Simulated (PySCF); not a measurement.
## NMR data sheet: C$_{5}$H$_{8}$O$_{2}$

* Formula: C5H8O2
* SMILES: C=CC(=O)OCC
* Point group of the computed structure: C1
* Degrees of unsaturation: 2
* Carbon signals: 5
* Proton signals: 5

Structure with atom numbers: `[CH2:1]=[CH:2][C:3](=[O:4])[O:5][CH2:6][CH3:7]`; H(Xn) means a hydrogen on atom n. Ha(C1) is cis to C3; Hb(C1) is trans to C3.

All values are calculated (PySCF 2.14.0 with density-fitted response routines): shielding tensors at B97-2/pcSseg-2 (GIAO), geometry from PBE0-D3(BJ)/def2-TZVP. Non-relativistic Hamiltonian, single conformer, averaged over atoms made equivalent by symmetry, fast rotation or ring inversion, no solvent model.

Referencing at the same level of theory: TMS for 1H (σref 31.64), 13C (σref 185.38); H2O for 17O (σref 327.66).

| carbon | δC, type | δH (multiplicity) | HMBC from (2–3 bonds) | span of the C tensor (ppm) |
| --- | --- | --- | --- | --- |
| C1 | 140.7, CH2 | Hb(C1) 6.05 (m); Ha(C1) 7.00 (m) | H(C2) | 253 |
| C2 | 137.0, CH | 6.46 (m) | Ha(C1), Hb(C1) | 208 |
| C3 | 172.7, C | – | Ha(C1), H(C2), Hb(C1), H(C6) | 149 |
| C6 | 65.0, CH2 | 4.07 (q) | H(C7) | 60 |
| C7 | 16.1, CH3 | 1.29 (t) | H(C6) | 27 |

Other nuclei:
```csv
atoms,nucleus,environment,δ (ppm),σ (ppm)
O4,17O,ester carbonyl oxygen,384.3,-56.6
O5,17O,ester alkoxy oxygen,218.4,109.2
```

Carbon types of the structure: 1 × C, 1 × CH, 2 × CH2, 1 × CH3, which accounts for all hydrogens. δC 172.7: ester carbonyl carbon; it is a carbonyl in resonance with an O or N lone pair, the region of acids, esters and amides. δC 140.7: β carbon of a C=C–C=O unit; conjugation with the carbonyl draws π density from the β position. δC 137.0: α carbon of a C=C–C=O unit; as expected for a trigonal carbon in a double bond. δC 65.0: sp3 CH2 bonded to O; deshielded by the electronegative neighbour. δH 4.07: hydrogen on an sp3 CH2 bonded to O; its carbon carries O, hence the downfield position.

Shifts are as computed. Against solution values, carbons near 30 ppm lie about +3 ppm off and those near 130 ppm about +7 ppm. Of 1211 compounds with measured shifts, 218 miss one by over three times the rms of a fit or turn the order of signals round; such compounds aren't used in these exercises. Unscaled 17O shifts of doubly bonded oxygen tend to come out too high, by tens of ppm or more. Experimental scales use liquid or dissolved standards, which lie at an offset from isolated H2O (liquid H2O: subtract about 36 ppm). Multiplicities follow the n + 1 count of equivalent neighbours, as no J values were calculated; m marks all less simple cases, F and P coupling included.

Timing: the B97-2/pcSseg-2 NMR shielding run behind this (15 atoms in its input) took 57 s (wall time) on one thread of Arm Neoverse V1, with a peak memory of 1.5 GiB. The host was shared with other jobs.
